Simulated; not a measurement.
The numbers below are computed, except where a source is named.
Lu3+, 68 electrons, occupied as [Xe] 4f14. Code: a radial shooting solver on a logarithmic mesh with Libxc functionals. Model: non-relativistic Kohn-Sham, r2SCAN, spin-polarised, spherical densities, point nucleus; meta-GGA in the generalised Kohn-Sham scheme; relativity is left out, which matters for an element this heavy.

Radial electron density D(r) = 4 pi r^2 rho(r):

r (bohr),D(r) (e/bohr)
0.001421,5.307
0.001628,6.764
0.001881,8.704
0.002155,10.99
0.002488,13.98
0.002851,17.43
0.003266,21.57
0.003772,26.78
0.004322,32.53
0.004991,39.47
0.005718,46.76
0.006551,54.59
0.007566,63.16
0.008668,71.11
0.01001,78.78
0.01147,84.73
0.01314,88.87
0.01517,90.87
0.01739,90.45
0.02008,88.08
0.023,85.06
0.02635,82.80
0.03044,83.07
0.03487,87.13
0.04027,95.72
0.04614,106.5
0.05286,117.0
0.06104,124.1
0.06994,124.3
0.08013,118.2
0.09254,108.2
0.106,100.9
0.1224,100.2
0.1403,106.1
0.1607,112.6
0.1856,112.0
0.2126,100.2
0.2456,80.10
0.2814,63.50
0.3223,57.00
0.3723,61.05
0.4265,67.27
0.4926,67.25
0.5643,58.42
0.6465,44.73
0.7467,30.92
0.8554,21.85
0.9879,16.42
1.132,13.40
1.297,10.78
1.498,7.819
1.716,5.075
1.982,2.730
2.27,1.279
2.601,0.4969
3.004,0.1458
3.441,0.03622
3.974,0.006276
4.553,0.0008945

D(r) has 4 maxima, at r = 0.0158, 0.0656, 0.171, 0.458 bohr, and minima at 0.0281, 0.115, 0.325 bohr, inside which lie 1.95, 11.39, 30.02 electrons.

Timing: the calculation behind this needed 0.28 s of wall time on one thread (processor not recorded).
